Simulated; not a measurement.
Initial-state core-level shifts of the curium ion Cm+ when its valence configuration changes from [Rn] 5f7 7s2. All-electron calculation, Dirac Kohn-Sham, PBE, spin-unpolarised, spherical densities, finite nucleus; open shells fill j = l - 1/2 first; Fermi nuclear charge, rms radius 5.8153 fm. Program: a radial shooting solver on a logarithmic mesh with Libxc functionals. Shifts are changes of the shell-averaged eigenvalues in eV (positive: less bound); the change of the density at the nucleus, which sets a Mossbauer isomer shift, is in e/bohr^3, on a base of 8.671e+06.

| valence | 2s | 4p | 4d | 5d | density at nucleus |
|---|---|---|---|---|---|
| 5f7 7s1 7p1 | -1.038 | -1.037 | -1.037 | -1.038 | -234.6 |
| 5f7 6d1 7s1 | +1.538 | +1.505 | +1.506 | +1.543 | -295.1 |
| 5f7 6d0.5 7s1.5 | +0.789 | +0.772 | +0.772 | +0.790 | -151.9 |
| 5f6 7s2 7p1 | -7.953 | -8.243 | -8.241 | -7.765 | +289.6 |
| 5f7 6d2 | +2.901 | +2.842 | +2.845 | +2.919 | -556.0 |
| 5f6 6d1 7s2 | -5.103 | -5.438 | -5.434 | -4.948 | +187.4 |
| 5f6.5 6d0.5 7s2 | -2.509 | -2.671 | -2.670 | -2.446 | +91.9 |
| 5f7 7p2 | -2.039 | -2.037 | -2.037 | -2.040 | -481.5 |
| 5f6 6d1 7s1 7p1 | -6.115 | -6.451 | -6.448 | -5.958 | -68.0 |

Timing: 10 timed runs behind this took 0.28 to 0.31 s of wall time each (median 0.29 s), on one thread of Arm Neoverse N1. The hosts were shared with other jobs, which can slow a run.
